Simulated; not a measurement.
Two structures of C$_{2}$H$_{7}$ClSi, closed shell, reached by relaxing down either side of one saddle point (PBE0-D4/def2-TZVP). Energies are electronic, without zero-point energy. Basis: def2-TZVPP and def2-QZVPP; cores frozen in the correlated methods. Extrapolation: Hartree–Fock as exp(−7.88 √X), correlation as X^−2.97. First:

| atom | x (Å) | y (Å) | z (Å) |
| --- | --- | --- | --- |
| Si1 | -0.4186 | 0.4281 | -0.3173 |
| Cl2 | -0.6928 | 0.3017 | -2.3659 |
| C3 | 1.3739 | 0.7960 | 0.0123 |
| H4 | 2.0098 | -0.0081 | -0.3654 |
| H5 | -1.2752 | 1.5497 | 0.1473 |
| C6 | -0.9703 | -1.1743 | 0.4474 |
| H7 | 1.6758 | 1.7270 | -0.4712 |
| H8 | 1.5482 | 0.8959 | 1.0874 |
| H9 | -0.8649 | -1.1309 | 1.5352 |
| H10 | -0.3687 | -2.0076 | 0.0771 |
| H11 | -2.0170 | -1.3775 | 0.2129 |

Second:

Si1  (-0.380, 0.574, 0.524)
Cl2  (0.861, 0.005, -3.054)
C3  (1.271, 0.852, 0.206)
H4  (0.919, 0.381, -1.791)
H5  (-1.342, 1.698, 0.494)
C6  (-1.131, -1.098, 0.792)
H7  (1.660, 1.853, 0.054)
H8  (2.015, 0.064, 0.246)
H9  (-1.684, -1.133, 1.734)
H10  (-0.355, -1.864, 0.809)
H11  (-1.833, -1.330, -0.014)
(Å)

(1) Which bonds change from the first to the second?

(2) Give the saddle point's structure and its height above each. (To be estimated.)

T1 diagnostic: at most 0.013.

Results:

(1) C₂H₇ClSi (C[SiH](C)Cl) → C₂H₆Si (C=[SiH]C) + HCl; bonds formed: Cl2–H4; bonds broken: Si1–Cl2, C3–H4.

(2) The calculation gives: 81.34 kcal/mol above the first and 6.66 kcal/mol above the second (CCSD(T) at an estimated basis limit (MP2 extrapolated from triple and quadruple zeta, plus CCSD(T) − MP2 in triple zeta)).
```
11
angstrom
Si -0.3211 0.5467 0.3012
Cl 0.2079 0.0032 -2.5571
C 1.3682 0.8504 0.1943
H 0.9224 0.4266 -1.3503
H -1.2848 1.6399 0.0555
C -1.0679 -1.1029 0.6492
H 1.7520 1.8591 0.0906
H 2.0999 0.0935 0.4558
H -1.5962 -1.0857 1.6070
H -0.2946 -1.8714 0.6869
H -1.7855 -1.3591 -0.1331
```

For scale, one of the runs: CCSD(T)/def2-TZVPP, 244 basis functions (an equivalent command: `dft run in.yaml --threads 4`). The run took 99 s on 4 CPU threads (shared host), with 4.6 GiB of host memory at its peak.
